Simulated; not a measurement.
Exchange energies: the exact (Fock) value of the Kohn-Sham orbitals and density-functional approximations, as 100 (|E| - |E exact|)/|E exact|, negative where the magnitude is too small. Species: Cm+ [Rn] 5f7 7s2; Hg [Hg]; P [Ne] 3s2 3p3; Ra [Rn] 7s2. Calculated with a radial shooting solver on a logarithmic mesh with Libxc functionals: non-relativistic Kohn-Sham, PBE, spin-polarised, spherical densities, point nucleus. Every spin shell is full or empty, so the densities are truly spherical. Functionals are evaluated on that one density, not self-consistently.

functional            Cm+        Hg         P        Ra
exact (hartree)  -462.192  -345.057  -22.6052  -401.304
LDA                 -3.50     -3.77     -8.08     -3.69
B88                 +0.06     +0.09     0.00     +0.02
PBE                 -0.33     -0.32     -0.52     -0.38
revPBE              -0.26     -0.23     -0.09     -0.30
RPBE                -0.23     -0.20     +0.06     -0.27
PW91                +0.04     +0.07     -0.11     0.00
PW86                -0.45     -0.36     +0.55     -0.46
OPTX                +2.10     +1.92     +0.03     +1.95
B86b                -0.01     +0.03     +0.11     -0.05
G96                 +0.47     +0.49     +0.07     +0.43
EV93                -0.55     -0.49     +1.35     -0.58
APBE                +0.21     +0.27     +0.63     +0.19
Tao-Mo              -0.83     -0.81     -0.08     -0.87
TASK                -1.71     -1.81     -2.97     -1.80

Time and hardware: 4 timed runs behind this took 0.21 to 0.49 s of wall time each, on one thread (processor not recorded).
